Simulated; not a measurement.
Ideal-gas functions of `OC1(F)[SiH2][Se]1` at 500 K and 1 bar, from a frequency run at PBE0-D4/def2-TZVP.

Molar mass 157.08 g/mol, point group C1 (symmetry number 1), electronic degeneracy 1, moments of inertia 149.31, 240.179, 293.697 u Å². Harmonic wavenumbers (cm⁻¹, unscaled): 198, 223, 277, 337, 404, 477, 544, 556, 570, 674, 707, 937, 1087, 1202, 1380, 2245, 2266, 3780.

Use S(trans) = R[1.5 ln M + 2.5 ln T − 1.1517]; rotational temperatures θ = 24.2544 K / I; S(rot) = R[ln(√π/σ · √(T³/θAθBθC)) + 1.5]; for each mode x = 1.438777 ν̃/T, S = R[x/(eˣ − 1) − ln(1 − e⁻ˣ)] and H = RT x/(eˣ − 1); 1 cm⁻¹ = 0.0119627 kJ/mol; R = 8.31446 J/(mol·K).

Problem. By hand: the entropy, in J/(mol·K).

Solution. Translation 182.7. Rotation: θ = 0.1624, 0.101, 0.0826 K, giving 122.2. Vibration, mode by mode: 13.10, 12.14, 10.42, 8.89, 7.52, 6.30, 5.39, 5.24, 5.07, 4.00, 3.71, 2.20, 1.56, 1.20, 0.79, 0.10, 0.09, 0.00, in all 87.7. Electronic 0.0. Sum 392.6 J/(mol·K).

Problem. By hand: H − E and G − E in kJ/mol, counted from the electronic energy.

Solution. Zero-point energy ½ × 17864 × 0.0119627 = 106.9; thermal vibration 25.3; translation, rotation and pV give 4 RT = 16.6. H − E = 148.8 kJ/mol, and G − E = 148.8 − 500 × 392.6/1000 = -47.5 kJ/mol.

Vibration gives 22 % of the entropy. The sum counts one conformer and one mirror image; others add a mixing term.

Wall-clock times of runs on this molecule (8 atoms): PBE0-D4/def2-TZVP relaxation, 22 s; PBE0-D4/def2-TZVP vibrational analysis, 82 s. They ran on 4 threads of Intel Xeon 6975P-C (where recorded). Some hosts were shared with other jobs. The program was a development build.
